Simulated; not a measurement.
The numbers below are computed, except where a source is named.
All-electron atom: Fm+ in [Rn] 5f11 6d1 7s1 (not the ground configuration).

Code: a radial shooting solver on a logarithmic mesh with Libxc functionals. Model: Dirac Kohn-Sham, PBE, spin-unpolarised, spherical densities, finite nucleus; open shells are shared between the two j in proportion to 2j + 1; Fermi nuclear charge, rms radius 5.89 fm (estimated from 0.836 A^(1/3) + 0.57 fm).

Energy parts (hartree):
part                       energy
total                 -34880.6532
kinetic                44890.9043
electron-nucleus      -92027.3614
Hartree                12816.2117
exchange-correlation    -560.4078

Orbitals (lengths in bohr, moments of r in powers of bohr; r(max) is where P^2 peaks; r(90%) holds 90 % of the orbital's charge):
orbital,occ.,eigenvalue (hartree),<r^2>,r(max),r(90%)
1s1/2,2,-5223.879,0.0002052,0.006922,0.0225
2s1/2,2,-1008.326,0.002977,0.04254,0.0789
2p1/2,2,-976.7217,0.002004,0.02952,0.0677
2p3/2,4,-761.8815,0.003160,0.03955,0.0828
3s1/2,2,-261.4117,0.01934,0.1207,0.192
3p1/2,2,-246.6005,0.01719,0.1110,0.184
3p3/2,4,-196.0282,0.02321,0.1307,0.212
3d3/2,4,-172.6740,0.01722,0.09983,0.188
3d5/2,6,-162.9562,0.01880,0.1049,0.196
4s1/2,2,-69.99259,0.08817,0.2676,0.400
4p1/2,2,-63.07085,0.08689,0.2626,0.400
4p3/2,4,-49.34246,0.1125,0.2998,0.454
4d3/2,4,-38.40153,0.1095,0.2864,0.456
4d5/2,6,-35.96388,0.1173,0.2967,0.471
4f5/2,6,-21.54771,0.1061,0.2476,0.464
4f7/2,8,-20.87064,0.1097,0.2520,0.471
5s1/2,2,-16.38818,0.3603,0.5444,0.800
5p1/2,2,-13.52152,0.3834,0.5551,0.830
5p3/2,4,-9.96465,0.4970,0.6290,0.945
5d3/2,4,-5.76089,0.5998,0.6655,1.05
5d5/2,6,-5.23336,0.6463,0.6886,1.10
5f5/2,4.71429,-0.63810,1.371,0.8126,1.69
5f7/2,6.28571,-0.56218,1.476,0.8295,1.75
6s1/2,2,-2.58309,1.733,1.138,1.77
6p1/2,2,-1.71909,2.150,1.230,1.99
6p3/2,4,-1.15572,3.082,1.443,2.40
6d3/2,0.4,-0.29736,8.370,2.014,4.17
6d5/2,0.6,-0.26879,9.629,2.152,4.48
7s1/2,1,-0.38450,12.72,2.930,4.88

The highest occupied level is 6d5/2 at -7.314 eV. The electron density at the nucleus is 1.218e+07 e/bohr^3. Summed over all electrons, <r^2> = 71.26 bohr^2, which gives a Langevin (diamagnetic) susceptibility term of -56.4 x 10^-6 cm^3/mol.

The run behind this needed 0.21 s of wall time on one thread of Arm Neoverse V2. The host was shared with other jobs.
